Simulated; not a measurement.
Relaxation of C2H4AlCl (8 atoms, charge 0, multiplicity 1), to a largest force component of 0.015 eV/Å in at most 40 steps.

These are results of RKS PBE-D4/def2-SVP, not measurements.

```xyz
8
Properties=species:S:1:pos:R:3
C -0.325 1.298 -0.295
C 0.430 0.502 0.341
Al 0.192 -1.452 0.181
Cl -1.303 -2.294 -1.073
H -1.173 0.966 -0.957
H -0.236 2.431 -0.209
H 1.255 0.897 0.973
H 1.252 -2.405 0.984
```

**Question.** Where does it end, and by what steps?

**Answer.** It converged. After 8 steps the energy has fallen by 0.309 eV; H8 moved furthest, 0.14 Å.

| step | energy less start (eV) | largest force component (eV/Å) | accepted |
| --- | --- | --- | --- |
| 0 | 0.0000 | 4.585 | yes |
| 1 | -0.2656 | 1.163 | yes |
| 2 | -0.2542 | 0.954 | no |
| 3 | -0.2999 | 0.476 | yes |
| 4 | -0.3085 | 0.054 | yes |
| 5 | -0.3090 | 0.028 | yes |
| 6 | -0.3092 | 0.019 | yes |
| 7 | -0.3093 | 0.022 | yes |
| 8 | -0.3093 | 0.004 | yes |

```xyz
8
Properties=species:S:1:pos:R:3
C -0.366 1.317 -0.316
C 0.460 0.481 0.355
Al 0.287 -1.452 0.219
Cl -1.277 -2.169 -1.031
H -1.174 0.936 -0.968
H -0.282 2.418 -0.251
H 1.244 0.944 0.986
H 1.200 -2.531 0.949
```

The run took 25 s on 1 thread of Arm Neoverse V2 (shared host), peak memory 0.12 GiB.
